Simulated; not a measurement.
Gas-phase electronic energies from the program, PBE0-D4/def2-TZVP geometries. CBS: MP2 limit from def2 TZ/QZ plus the TZ coupled-cluster correction, frozen cores. DFT in def2-TZVPP. B3LYP here is the variant with VWN-RPA as its local correlation; programs differ in this. One conformer a species, not always the lowest.

Reaction (redistribution): `[CH3][Al]([Cl])[SiH](O)F` + `[SiH3]S` → `[CH3][Al]([SiH3])[Cl]` + `O[SiH](F)S`

`[CH3][Al]([Cl])[SiH](O)F`:

Cartesian coordinates in Å:
```
C -0.712 1.463 -1.319
Al 0.749 0.468 -0.511
Cl 2.724 1.063 -0.953
Si 0.526 -1.426 1.063
O -0.640 -1.193 2.198
F 0.157 -2.718 0.174
H -0.419 1.903 -2.275
H -1.011 2.288 -0.661
H -1.597 0.841 -1.479
H 1.733 -1.777 1.850
H -1.509 -0.911 1.912
```

`[SiH3]S`:

Cartesian coordinates in Å:
```
Si -0.335 0.029 0.407
S 0.782 -0.909 -1.155
H 0.556 0.674 1.405
H -1.096 -1.072 1.044
H -1.272 1.050 -0.128
H 1.364 0.227 -1.574
```

`[CH3][Al]([SiH3])[Cl]`:

Z-matrix (Å, degrees):
```
C
Al 1 1.942
H 1 1.095 2 110.6
H 1 1.095 2 110.6 3 -117.8
H 1 1.092 2 112.4 3 121.1
Si 2 2.450 1 124.8 3 58.9
Cl 2 2.111 1 118.4 3 -121.0
H 6 1.492 2 110.4 1 -59.1
H 6 1.488 2 112.9 1 179.9
H 6 1.492 2 110.4 1 58.8
```

`O[SiH](F)S`:

```xyz
7

O    -1.032   -1.016    0.819
Si   -0.388    0.193   -0.052
F    -0.447   -0.094   -1.619
S     1.659    0.404    0.473
H    -0.555   -1.846    0.875
H    -1.218    1.381    0.200
H     1.981    0.980   -0.698
```

| level | ΔE (kJ/mol) | difference from CCSD(T)/CBS |
| --- | --- | --- |
| r2SCAN-D4 | -39.7 | -3.6 |
| PBE0-D4 | -36.8 | -0.7 |
| B3LYP-D4 | -32.9 | 3.2 |
| ωB97X-V | -34.9 | 1.2 |
| ωB97M-V | -36.6 | -0.5 |
| B2PLYP | -34.1 | 2.0 |
| PBE | -34.4 | 1.7 |
| r2SCAN | -39.8 | -3.7 |
| PBE0 | -36.6 | -0.5 |
| B3LYP | -32.2 | 3.9 |
| HF/def2-TZVPP | -33.0 | 3.1 |
| MP2/def2-TZVPP | -37.0 | -0.9 |
| CCSD(T)/def2-TZVPP | -37.4 | -1.3 |
| MP2/def2-QZVPP | -36.0 | 0.1 |
| SCS-MP2/def2-QZVPP | -33.1 | 3.0 |
| CCSD/CBS(def2) | -35.6 | 0.5 |
| CCSD(T)/CBS | -36.1 | 0 |

Largest T1 diagnostic among the species: 0.012.

In def2-TZVPP, CCSD(T) changes the Hartree–Fock value by −4.4 kJ/mol (the triples alone add −0.5 kJ/mol) and MP2 changes it by −4.0 kJ/mol.

CCSD(T)/CBS has its own doubt, a few kJ/mol and more with outer-core shells, so smaller differences from it don't rank the levels.

Wall times of runs on species here (6 to 11 atoms): PBE0-D4/def2-TZVPP single point (4 runs), 1.9 to 3 s each on 2 to 4 threads; r2SCAN-D4/def2-TZVPP single point (4 runs), 2.5 to 4.7 s each on 2 to 4 threads; wB97X-V/def2-TZVPP single point (4 runs), 4.5 to 8 s each on 2 to 4 threads; wB97M-V/def2-TZVPP single point (4 runs), 6.5 to 11 s each on 2 to 4 threads; PBE0-D4/def2-TZVP relaxation (4 runs), 7.5 s to 2.3 min each on 2 to 4 threads; PBE0-D4/def2-TZVP vibrational analysis (3 runs), 28 to 82 s each on 2 threads. They ran on Arm Neoverse V2 or Intel Xeon 6975P-C (where recorded). Some hosts were shared with other jobs. The program was a development build.
